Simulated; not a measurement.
Pu54+, 40 electrons, occupied as [Ar] 3d10 4s2 4p4 4d4 5s2 (not the ground configuration). Calculated with a radial shooting solver on a logarithmic mesh with Libxc functionals: scalar-relativistic Kohn-Sham, exchange-only B88, spin-polarised, spherical densities, finite nucleus; open shells are filled with parallel spins first (spin-orbit coupling, left out, can overturn this in heavy ions); Fermi nuclear charge, rms radius 5.8948 fm.

Normalised radial functions P(r) = r R(r), r in bohr:

| r | 5s up | 5s down |
|---|---|---|
| 0.001875 | 0.3243 | 0.3228 |
| 0.002131 | 0.3446 | 0.3430 |
| 0.002422 | 0.3643 | 0.3627 |
| 0.002753 | 0.3829 | 0.3812 |
| 0.003104 | 0.3987 | 0.3969 |
| 0.003528 | 0.4129 | 0.4110 |
| 0.004009 | 0.4235 | 0.4216 |
| 0.004557 | 0.4292 | 0.4273 |
| 0.005138 | 0.4290 | 0.4270 |
| 0.005839 | 0.4213 | 0.4194 |
| 0.006637 | 0.4044 | 0.4026 |
| 0.007543 | 0.3765 | 0.3748 |
| 0.008505 | 0.3390 | 0.3374 |
| 0.009666 | 0.2853 | 0.2840 |
| 0.01099 | 0.2166 | 0.2156 |
| 0.01249 | 0.1324 | 0.1317 |
| 0.01408 | 0.0399 | 0.0397 |
| 0.016 | -0.0713 | -0.0710 |
| 0.01819 | -0.1917 | -0.1909 |
| 0.02067 | -0.3155 | -0.3141 |
| 0.0233 | -0.4270 | -0.4251 |
| 0.02649 | -0.5308 | -0.5284 |
| 0.0301 | -0.6061 | -0.6033 |
| 0.03421 | -0.6385 | -0.6356 |
| 0.03858 | -0.6176 | -0.6148 |
| 0.04384 | -0.5300 | -0.5275 |
| 0.04983 | -0.3701 | -0.3683 |
| 0.05664 | -0.1428 | -0.1421 |
| 0.06386 | 0.1155 | 0.1150 |
| 0.07258 | 0.4075 | 0.4057 |
| 0.08249 | 0.6699 | 0.6669 |
| 0.09375 | 0.8456 | 0.8419 |
| 0.1057 | 0.8818 | 0.8780 |
| 0.1201 | 0.7452 | 0.7421 |
| 0.1365 | 0.4216 | 0.4199 |
| 0.1552 | -0.0473 | -0.0470 |
| 0.175 | -0.5342 | -0.5318 |
| 0.1989 | -0.9747 | -0.9703 |
| 0.226 | -1.1907 | -1.1850 |
| 0.2569 | -1.0733 | -1.0689 |
| 0.2896 | -0.6403 | -0.6405 |
| 0.3292 | 0.0775 | 0.0698 |
| 0.3741 | 0.8688 | 0.8554 |
| 0.4252 | 1.5027 | 1.4900 |
| 0.4794 | 1.7969 | 1.7910 |
| 0.5449 | 1.7436 | 1.7467 |
| 0.6193 | 1.3999 | 1.4090 |
| 0.7039 | 0.9389 | 0.9493 |
| 0.7936 | 0.5464 | 0.5548 |
| 0.902 | 0.2539 | 0.2590 |
| 1.025 | 0.0954 | 0.0978 |
| 1.165 | 0.0284 | 0.0293 |
| 1.314 | 0.0072 | 0.0074 |
| 1.493 | 0.0013 | 0.0013 |

5s up: eigenvalue -2306.7 eV, 4 radial nodes at r = 0.0148, 0.0606, 0.153, 0.325 bohr, <r> = 0.487 bohr, 90 % of the charge inside 0.675 bohr. 5s down: eigenvalue -2297.9 eV, 4 radial nodes at r = 0.0148, 0.0606, 0.153, 0.325 bohr, <r> = 0.488 bohr, 90 % of the charge inside 0.677 bohr.

Time and hardware: the run behind this took 0.2 s of wall time on one thread of AMD EPYC 7R43. The host was shared, so the time is rough.
